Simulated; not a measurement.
Reactions of CH7FSSi2 (`C[Si](F)([SiH3])S`).

Computed with an electronic-structure code on PBE0-D4/def2-TZVP structures; ΔE is electronic, products minus reactants. CBS: MP2 limit from def2 TZ/QZ plus the TZ coupled-cluster correction, frozen cores. This one scheme is used for every species. DFT in def2-TZVPP. For Ge outer-core shells are correlated without core-valence functions, which leaves a few kJ/mol of doubt a bond. Scalar relativity is left out up to krypton. One conformer a species, not always the lowest.

| reaction | CCSD(T)/CBS(def2) (kcal/mol) |
| --- | --- |
| `C[Si](F)([SiH3])S` + `[SH][GeH2][Cl]` → `C[S][GeH2][Cl]` + `F[SiH]([SiH3])S` | ? |
| `C[Si](F)([SiH3])S` + H₂O → `C[Si](O)([SiH3])S` + H–F | 9.7 |
| `C[Si](F)([SiH3])S` + SiH₄ → `C[Si](F)([SiH3])[SiH3]` + H₂S | 18.4 |
| `C[Si](F)([SiH3])S` + NH₃ → `N[Si](F)([SiH3])S` + CH₄ | -15.4 |
| `C[Si](F)([SiH3])S` → `C[SiH](F)S` + `[SiH2]` | 55.6 |
| `C[Si](F)([SiH3])S` → `C[SiH3]` + `F[Si]S` | 37.1 |
| `C[Si](F)([SiH3])S` → `CS[SiH](F)[SiH3]` | ? |
| `C[Si](F)([SiH3])S` + `O[SiH](F)[SiH3]` → `F[SiH]([SiH3])O[SiH3]` + `C[SiH](F)S` | -25.4 |
| `C[Si](F)([SiH3])S` + `NC(O)=S` → `OC(=S)N[SiH3]` + `C[SiH](F)S` | -14.2 |
| `C[Si](F)([SiH3])S` → `C[SiH](F)[SiH2]S` | ? |

Question: Fill in the missing values. (An estimate is asked.)

Answer: the program gave: `C[Si](F)([SiH3])S` + `[SH][GeH2][Cl]` → `C[S][GeH2][Cl]` + `F[SiH]([SiH3])S`: +14.5 kcal/mol; `C[Si](F)([SiH3])S` → `CS[SiH](F)[SiH3]`: +15.6 kcal/mol; `C[Si](F)([SiH3])S` → `C[SiH](F)[SiH2]S`: +4.5 kcal/mol.

Largest T1 diagnostic: 0.016, for `NC(O)=S`.

Wall-clock times of runs on species here (2 to 14 atoms): PBE0-D4/def2-TZVPP single point (23 runs), 0.15 to 8 s each on 2 to 4 threads, plus one NVIDIA H100 GPU for one of the runs; CCSD(T)/def2-TZVPP single point (23 runs), 0.25 s to 4.6 min each on 2 to 4 threads, plus one NVIDIA H100 GPU for one of the runs. They ran on various AMD EPYC, Arm Neoverse and Intel Xeon processors (where recorded). Some hosts and some GPUs were shared with other jobs. The program was a development build.
